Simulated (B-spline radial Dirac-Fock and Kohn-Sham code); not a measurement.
# Ra⁵¹⁺: scattering cross sections and density moments

System: Ra⁵¹⁺, [Kr] 4d1.

Model: configuration-average Dirac-Fock orbitals. Program: a radial atomic solver.

| Property | Result |
| --- | --- |
| Sum of ⟨r⟩ | 6.060 bohr |
| Sum of ⟨r²⟩ | 1.554 bohr² |
| Sum of ⟨1/r⟩ | 628.38 per bohr |
| Langevin diamagnetic susceptibility | -1.23 × 10⁻⁶ cm³/mol |
| Lamb shielding (α²/3)Σ⟨1/r⟩ | 11150 ppm |

Coherent scattering is the Thomson cross section weighted by f₀², without anomalous dispersion; incoherent scattering is Klein-Nishina weighted by S. The Lamb formula is the non-relativistic shielding expression. Electron correlation is left out. A dash stands where the photon energy is too low for the impulse approximation behind that column.

| hν (keV) | coherent (b) | incoherent (b) | incoherent per electron (b) |
| --- | --- | --- | --- |
| 1 | 908.9 | – | – |
| 2 | 903.4 | – | – |
| 5 | 867.0 | – | – |
| 8.0478 | 805.6 | – | – |
| 10 | 758.1 | – | – |
| 17.4793 | 568.5 | 4.084 | 0.110 |
| 100 | 66.96 | 12.48 | 0.337 |
| 200 | 20.88 | 12.60 | 0.341 |

Values without a named source are computed, but for edge energies of neutral atoms, which are taken from tables.
